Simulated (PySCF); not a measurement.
Shifts of the heteroatoms

Bonds (- single, = double, # triple, : aromatic): C1-O2, O2-Si3, Si3-O4, O4-C5, Si3-C6, C6-C7, C7-C8, C8-C9, C9-C6. C1 carries H10, H11, H12; Si3 carries H13; C5 carries H14, H15, H16; C6 carries H17; C7 carries H18, H19; C8 carries H20, H21; C9 carries H22, H23. H18, H20, H23 are cis to Si3 on the ring; H19, H21, H22 are trans to Si3 on the ring.

No solvent, a single conformation, equivalent nuclei averaged, no relativistic terms. Shieldings: GIAO PBE0/pcSseg-1; coordinates at the GFN2-xTB level; PySCF 2.14.

Problem. Predict the 29Si NMR data.

Solution. 
```
atoms                  environment  σ (ppm)  δ (ppm)
  Si3  silicon bonded to C, 2 O, H    376.4    -29.4
```

Shieldings were converted by a linear fit to measured shifts: 29Si: δ = 279.94 − 0.822σ (rms 8.9 ppm, 72 shifts, 25.8 ppm with the 6 outliers that the fit left out vs TMS, solution or neat liquid). Occasional misses reach two or three times the rms, and more in compound classes unlike the fitted ones.

On a 600 MHz spectrometer 29Si resonates near 119.2 MHz, so 1 ppm is 119.2 Hz.

Problem. What are the 17O shifts?

Solution. 
```csv
atoms,environment,σ (ppm),δ (ppm)
O2/O4,"oxygen bonded to C, Si",320.3,-25.1
```

Shieldings were converted by a linear fit to measured shifts: 17O (scatter 10.7 ppm rms, 12.2 ppm with the 3 outliers that the fit left out vs liquid water, solution or neat liquid). A few per cent of atoms miss by over 2 rms, more outside the fitted compound classes.

On a 300 MHz spectrometer 17O resonates near 40.7 MHz, so 1 ppm is 40.7 Hz.

Timing: the PBE0/pcSseg-1 NMR shielding run behind this (23 atoms in its input) needed 57 s of wall time on one thread of Arm Neoverse V1, with a peak memory of 0.96 GiB. The host was shared with other jobs.
